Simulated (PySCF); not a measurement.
`[n-]1c(ncc1F)F` (charge -1). Computed geometry: GFN2-xTB, gas phase.

```
atom  x, y, z in Å
F1    -1.9074   -1.3623    0.0592
C2    -0.7747   -0.5951    0.0237
C3    -0.6976    0.7700   -0.0003
N4     0.6282    1.1054   -0.0342
C5     1.2139   -0.0760   -0.0284
F6     2.5675   -0.1846   -0.0543
N7     0.4524   -1.1614    0.0053
H8    -1.4732    1.5135    0.0044
```

(1) Which two atoms are farthest apart?

(2) Work out the bond lengths F1–C2, C2–C3, C2–N7, C3–N4, C3–H8, C5–N7 in bohr.

(3) How far are the heavy atoms from their best plane (unweighted least squares)?

(4) What are the angles F1–C2–N7, N4–C3–H8, F6–C5–N7, C2–N7–C5?

(5) What is the repulsion energy of the bare nuclei, Σ ZA·ZB/RAB?

(6) Where is the centre of mass (commonest isotopes), and what is the radius of gyration?

(7) Write the matrix of distances between heavy atoms (Å, lower triangle).

## Answers

(1) F1···F6, 4.63 Å; the next longest distance is 4.38 Å.

(2) For F1–C2 the difference vector is (1.1327, 0.7672, -0.0355) Å, of length 1.3685 Å. 1 bohr = 0.529177 Å. F1–C2 2.586; C2–C3 2.584; C2–N7 2.554; C3–N4 2.585; C3–H8 2.030; C5–N7 2.506 bohr.

(3) 0.000 Å rms; none is more than 0.001 Å off.

(4) From the scalar product of the two bond vectors; for F1–C2–N7 it is -0.9561 Å² over 1.3685 × 1.3516 Å², cos θ = -0.5169. F1–C2–N7 121.1°; N4–C3–H8 122.0°; F6–C5–N7 120.5°; C2–N7–C5 100.3°.

(5) 281.25 Eh over 28 pairs, with full nuclear charges and distances in bohr; the largest single term is 21.04 Eh (C5 with F6).

(6) Mass 103.011 u; centre at (0.224, -0.267, -0.004) Å; Rg = √(Σ m r²/M) = 1.732 Å. As Ia + Ib + Ic = 2 Σ m r², the three principal moments sum to 617.9 u·Å².

(7) 
```
F1    0.000
C2    1.369  0.000
C3    2.452  1.367  0.000
N4    3.539  2.205  1.368  0.000
C5    3.377  2.056  2.091  1.319  0.000
F6    4.629  3.368  3.402  2.329  1.358  0.000
N7    2.369  1.352  2.248  2.274  1.326  2.331  0.000
```

Whether it is a minimum is left open (no frequencies).

Run time: the B3LYP/pcJ-1 indirect spin-spin coupling run behind this (8 atoms in its input) took 26 s (wall time) on one thread (processor not recorded).
